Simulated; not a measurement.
Reaction (substitution at a C–Si bond): `[SiH3]CO[SiH2]Cl` + NH₃ → `NCO[SiH2]Cl` + SiH₄

Gas-phase electronic energies from the program, PBE0-D4/def2-TZVP geometries. CCSD(T)/CBS is the MP2 limit (def2-TZVPP, def2-QZVPP) plus CCSD(T) − MP2 in def2-TZVPP, frozen cores. This one scheme is used for every species. Functionals use def2-TZVPP. B3LYP here is the variant with VWN-RPA as its local correlation; programs differ in this. Each species was taken in one conformer, which may not be the lowest.

**Question.** Is it downhill or uphill in electronic energy at CCSD(T)/CBS, and by how much? (An estimate is asked.)

**Answer.** The program gave: Uphill: ΔE = +5.7 kcal/mol.

**Question.** What do these levels give: r2SCAN-D4, PBE0-D4, B3LYP-D4, ωB97M-V, B2PLYP, PBE0, SCS-MP2/def2-TZVPP, CCSD/def2-TZVPP, HF/def2-QZVPP, MP2/def2-QZVPP, MP2/CBS(def2), CCSD/CBS(def2)? (Best estimate.)

**Answer.** Computed: r2SCAN-D4 4.3, PBE0-D4 4.4, B3LYP-D4 4.6, ωB97M-V 4.8, B2PLYP 4.2, PBE0 3.9, SCS-MP2/def2-TZVPP 4.5, CCSD/def2-TZVPP 4.4, HF/def2-QZVPP 2.4, MP2/def2-QZVPP 6.0, MP2/CBS(def2) 6.4, CCSD/CBS(def2) 5.6 kcal/mol.

Largest T1 diagnostic among the species: 0.011.

In def2-TZVPP, CCSD(T) changes the Hartree–Fock value by +2.4 kcal/mol (the triples alone add +0.1 kcal/mol) and MP2 changes it by +3.1 kcal/mol. The D4 term adds +1.0 kcal/mol with B3LYP and +0.6 kcal/mol with PBE0; it sums over pairs of atoms, weighted by their polarisabilities, and B3LYP, whose exchange is more repulsive, gets the larger term.

Wall-clock times of runs on species here (4 to 12 atoms): B97M-V/def2-TZVPP single point (3 runs), 1.2 to 9.5 s each; CCSD(T)/def2-TZVPP single point (4 runs), 1 s to 5.1 min each. They ran on 2 to 4 threads of AMD EPYC 7R13 or Arm Neoverse V1 (where recorded). Some hosts were shared, so the times are rough. The program was a development build.
